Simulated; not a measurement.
Reactions of `B[Si](C)(C)S`.

Isolated molecules relaxed with PBE0-D4/def2-TZVP; ΔE leaves out vibrations. CCSD(T)/CBS adds triple-zeta CCSD(T) − MP2 to the extrapolated MP2 energy (def2 sets, frozen cores). This one scheme is used for every species. Functionals use def2-TZVPP. Each species was taken in one conformer, which may not be the lowest. Close contacts that the SMILES don't draw, and that count in the energies: S···B 2.08 Å in `B[Si](C)(C)S`; S···B 2.12 Å in `CB[SiH](C)S`.

```csv
reaction,B97M-V (kcal/mol),PBE-D4 (kcal/mol)
`B[Si](C)(C)S` → `CBS[SiH2]C`,-23.5,-18.7
`B[Si](C)(C)S` → `CB[SiH](C)S`,3.6,3.7
`B[Si](C)(C)S` + H₂ → `B[SiH](C)S` + CH₄,0.6,6.6
`B[Si](C)(C)S` + H₂S → `C[Si](C)(S)S` + BH₃,-12.5,-7.4
```

Question: Give the CCSD(T)/CBS values in the same order. (An estimate is asked.)

Answer: The calculation gave: -24.4, 3.7, -0.3, -16.1 kcal/mol.

Largest T1 diagnostic: 0.012, for `CBS[SiH2]C`.

Wall-clock times of runs on species here: PBE0-D4/def2-TZVP vibrational analysis (9 runs), 0.15 s to 5.8 min each. They ran on 2 to 4 threads of various AMD EPYC and Arm Neoverse processors (where recorded). Some shared hosts; development build.
